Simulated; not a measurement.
Two structures of CH5BCl2O, closed shell, reached by relaxing down either side of one saddle point (PBE0-D4/def2-TZVP). Energies are electronic, without zero-point energy. Computed with an electronic-structure code (basis: def2-TZVPP and def2-QZVPP); correlated methods freeze the cores. Extrapolation: Hartree–Fock as exp(−7.88 √X), correlation as X^−2.97. First:

| atom | x (Å) | y (Å) | z (Å) |
| --- | --- | --- | --- |
| B1 | -0.8508 | 0.5249 | -1.4819 |
| O2 | 0.3642 | 0.9593 | -1.8458 |
| Cl3 | -1.3945 | -1.1064 | -1.8663 |
| Cl4 | -1.9097 | 1.6111 | -0.6193 |
| H5 | 1.1334 | 0.2526 | 1.0080 |
| C6 | 0.5823 | -0.4572 | 1.6249 |
| H7 | 0.8808 | 0.2974 | -2.3153 |
| H8 | 1.2382 | -0.8460 | 2.4034 |
| H9 | 0.2244 | -1.2829 | 1.0095 |
| H10 | -0.2681 | 0.0472 | 2.0827 |

Second:

```xyz
10
angstrom
B -0.3848 -0.1031 -0.2841
O 0.9738 0.6735 -0.8934
Cl -0.4541 -1.5898 -1.3644
Cl -1.6957 1.1277 -0.6702
H 1.2825 0.1154 -1.6246
C -0.1307 -0.3766 1.2408
H 0.6461 1.5044 -1.2725
H 0.7390 -1.0204 1.3962
H -0.9965 -0.8829 1.6743
H 0.0206 0.5518 1.7979
```

Which bonds change from the first to the second?

BHCl₂O ([OH][B]([Cl])[Cl]) + CH₄ → CH₃BCl₂ ([CH3][B]([Cl])[Cl]) + H₂O (still joined by a long B–O bond); bonds formed: B1–C6, O2–H5; bonds broken: H5–C6; bonds weakened to dative contacts: B1–O2.

Give the saddle point's structure and its height above each. (To be estimated.)

Computed: 2.502 eV above the first and 1.566 eV above the second (CCSD(T) at an estimated basis limit (MP2 extrapolated from triple and quadruple zeta, plus CCSD(T) − MP2 in triple zeta)).
B1  (-0.512, 0.162, -0.532)
O2  (0.709, 0.894, -1.093)
Cl3  (-0.838, -1.343, -1.496)
Cl4  (-1.907, 1.258, -0.268)
H5  (0.820, 0.284, 0.005)
C6  (0.159, -0.299, 1.047)
H7  (1.048, 0.421, -1.862)
H8  (1.008, -0.988, 1.137)
H9  (-0.718, -0.899, 1.287)
H10  (0.230, 0.510, 1.775)
(Å)

T1 diagnostic: at most 0.011.

Labels in which every atom is bracketed show which atoms are joined, not bond orders.

For scale, one of the runs: CCSD(T)/def2-TZVPP, 247 basis functions, launched by `dft run in.yaml --threads 4 --pin off --events-out ev --progress --plain --max-ram 9574MiB`. Time: 3.2 min of wall clock on 4 CPU threads of an Intel Xeon; the host was shared. Peak host memory: 5.1 GiB.
